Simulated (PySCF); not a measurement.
Compound: C₆H₆Cl₃F.
Numbering: `[F:1][C:2]1=[CH:3][CH2:4][C@H:5]([C:6]([Cl:7])([Cl:8])[Cl:9])[CH2:10]1`

Probes without a nucleus sit at each ring's centroid and 1 Å off its mean plane on both sides; NICS is minus the shielding there, NICSzz its component along the normal. Level: GIAO PBE0/pcSseg-1 (PySCF, non-relativistic, gas phase) on the GFN2-xTB geometry, one conformer.

Ring bond lengths (Å), with Mayer bond orders in brackets: C2–C3 1.320 (1.83), C3–C4 1.497 (1.01), C4–C5 1.550 (0.98), C5–C10 1.543 (0.98), C10–C2 1.497 (1.05).

Problem. Give the NICS values of each ring in ppm.

Solution. 
```tsv
ring	type	NICS(0)	NICS(1), two faces	NICS(1)zz, two faces	rms pucker (Å)	centre to ring atoms, mean (Å)
C2–C3–C4–C5–C10	5-membered carbocycle; formal bonds 1 double, 4 single	-5.2	-3.8 / -2.8	-5.3 / -2.7	0.05	1.26
```

Problem. What can be read from them?

Solution. 
- C2–C3–C4–C5–C10: mean NICS(1)zz -4.0 ppm, shielded. C4, C5, C10 have four or more neighbours, so the value isn't read as a sign of a π ring current.

Problem. List the ring angles and the Hirshfeld charges of the ring atoms.

Solution. 
- C2–C3–C4–C5–C10: C2 114.6° (+0.080 e), C3 110.6° (-0.083 e), C4 104.8° (-0.078 e), C5 105.9° (-0.037 e), C10 102.9° (-0.088 e); sum 538.8° against 540° for a flat convex ring.

Problem. How shielded are the nuclei of the rings and their hydrogens (means over atoms taken as equivalent)?

Solution. 
```
   atoms         environment  σ isotropic (ppm)
      C2  vinylic C–F carbon               16.5
      C3    alkene CH carbon               78.1
      C4      allylic carbon              150.6
      C5       sp3 CH carbon              129.4
     C10      allylic carbon              147.8
 H on C3    vinylic hydrogen              26.68
 H on C4  methylene hydrogen              28.86
 H on C4  methylene hydrogen              28.96
 H on C5    methine hydrogen              28.66
H on C10  methylene hydrogen              28.93
H on C10  methylene hydrogen              28.76
```

Time and hardware: the PBE0/pcSseg-1 NMR shielding run behind this (16 atoms in its input) took 79 s of wall time on one thread (processor not recorded).
